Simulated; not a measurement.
Results of a calculation; reference values are marked as such.
Species: Bk2+. Configuration: [Rn] 5f9 (the NIST ground configuration). Level of theory: scalar-relativistic Kohn-Sham, PBE, spin-polarised, spherical densities, finite nucleus; open shells are filled with parallel spins first (spin-orbit coupling, left out, can overturn this in heavy ions); Fermi nuclear charge, rms radius 5.82 fm (estimated from 0.836 A^(1/3) + 0.57 fm); hard spherical wall at 7 bohr (a radial shooting solver on a logarithmic mesh with Libxc functionals).

Radial electron density D(r) = 4 pi r^2 rho(r):

| r (bohr) | D(r) (e/bohr) | spin D(r) |
|---|---|---|
| 0.0009433 | 27.24 | -0.0000385 |
| 0.001278 | 39.29 | -0.0000546 |
| 0.001733 | 55.26 | -0.0000750 |
| 0.002348 | 75.20 | -0.0000986 |
| 0.003157 | 97.33 | -0.000122 |
| 0.004279 | 119.8 | -0.000140 |
| 0.005799 | 136.9 | -0.000149 |
| 0.007859 | 142.7 | -0.000150 |
| 0.01057 | 136.1 | -0.000179 |
| 0.01432 | 125.5 | -0.000322 |
| 0.01941 | 130.1 | -0.000725 |
| 0.0263 | 160.3 | -0.00153 |
| 0.03536 | 191.0 | -0.00255 |
| 0.04793 | 183.2 | -0.00140 |
| 0.06495 | 154.8 | 0.0180 |
| 0.08803 | 170.7 | 0.119 |
| 0.1184 | 186.0 | 0.419 |
| 0.1604 | 135.7 | 0.958 |
| 0.2174 | 124.7 | 1.26 |
| 0.2946 | 134.4 | 0.647 |
| 0.3961 | 77.49 | -0.0215 |
| 0.5368 | 47.72 | 1.35 |
| 0.7275 | 41.76 | 4.11 |
| 0.986 | 24.87 | 4.82 |
| 1.326 | 14.75 | 3.19 |
| 1.797 | 7.412 | 1.27 |
| 2.435 | 2.173 | 0.309 |
| 3.3 | 0.3269 | 0.0468 |
| 4.437 | 0.02589 | 0.00443 |
| 6.013 | 0.0006977 | 0.000112 |

D(r) has 4 maxima, at r = 0.00767, 0.0392, 0.110, 0.268 bohr, and minima at 0.0159, 0.0692, 0.193 bohr, inside which lie 1.83, 10.78, 30.21 electrons.

Cost: the calculation behind this needed 0.34 s (wall time) on one thread (processor not recorded).
